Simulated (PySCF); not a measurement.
# From orbital energies to excitation energies

C2H8O4Si2.
SMILES: `COC(=O)O[SiH2]O[SiH3]`

Computed with TDDFT CAM-B3LYP/def2-SVPD, vertical, gas phase, core orbitals frozen in the response in PySCF 2.14.0, density-fitted response routines. Isolated species at its GFN2-xTB geometry (one conformer only). GFN2-xTB frequencies show an imaginary mode (39i cm⁻¹), so this geometry is no minimum at that level. Torsions of this conformer, `[CH3:1][O:2][C:3](=[O:4])[O:5][SiH2:6][O:7][SiH3:8]`: C1–O2–C3–O4 0°, O2–C3–O5–Si6 180°, C3–O5–Si6–O7 180°, O5–Si6–O7–Si8 180°.

Orbital energies (eV): HOMO-3 -10.67, HOMO-2 -10.57, HOMO-1 -10.19, HOMO -10.12, LUMO 0.75, LUMO+1 1.10, LUMO+2 1.30.

Computed singlets:

| state | E (eV) | f |
| --- | --- | --- |
| S1 | 7.06 | 0.0000 |
| S2 | 7.53 | 0.0067 |
| S3 | 7.82 | 0.0064 |
| S4 | 8.11 | 0.030 |
| S5 | 8.14 | 0.0071 |
| S6 | 8.47 | 0.0051 |
| S7 | 8.52 | 0.049 |
| S8 | 8.64 | 0.013 |

Q: Which orbital pair leads each of S2, S3 and S4, and how does its energy difference Δε compare with the excitation energy?

A: 

| state | leading configuration | weight | Δε (eV) | E (eV) | E − Δε (eV) | f | other configurations |
| --- | --- | --- | --- | --- | --- | --- | --- |
| S2 | HOMO-1→LUMO | 0.81 | 10.94 | 7.53 | -3.41 | 0.0067 | – |
| S3 | HOMO-3→LUMO | 0.75 | 11.42 | 7.82 | -3.60 | 0.0064 | H→L (14%) |
| S4 | HOMO→LUMO+1 | 0.87 | 11.22 | 8.11 | -3.12 | 0.030 | – |

E − Δε runs from -3.60 to -3.12 eV. By orbital difference alone the order would be S2, S4, S3.

H and L stand for HOMO and LUMO. The other states: S1 7.06 eV, f 0.0000, H→L+5 (89%); S5 8.14 eV, f 0.0071, H-1→L+1 (49%), H-1→L+3 (22%), H-1→L+2 (10%); S6 8.47 eV, f 0.0051, H-2→L+1 (32%), H-4→L (20%), H-1→L+2 (12%); S7 8.52 eV, f 0.049, H-2→L+1 (47%), H-4→L (17%); S8 8.64 eV, f 0.013, H→L (59%), H→L+8 (10%), H-3→L (9%).

Triplets, Tamm–Dancoff:

| state | E (eV) | λ (nm) | main configurations (H = HOMO, L = LUMO) |
| --- | --- | --- | --- |
| T1 | 6.64 | 186.9 | H→L+5 (88%) |
| T2 | 6.95 | 178.4 | H-2→L+5 (62%), H-4→L+5 (20%) |
| T3 | 7.16 | 173.2 | H-1→L (73%) |

Summed over the main configurations (up to three a state, each over 8%) of all 8 singlets, the electron leaves HOMO with weight 2.60, HOMO-1 with weight 1.74, HOMO-3 with weight 0.84 and HOMO-2 with weight 0.79.

Time: 2.1 min wall; peak memory 1.1 GiB. Hardware: an Arm Neoverse N1 with one thread, no GPU (shared host).
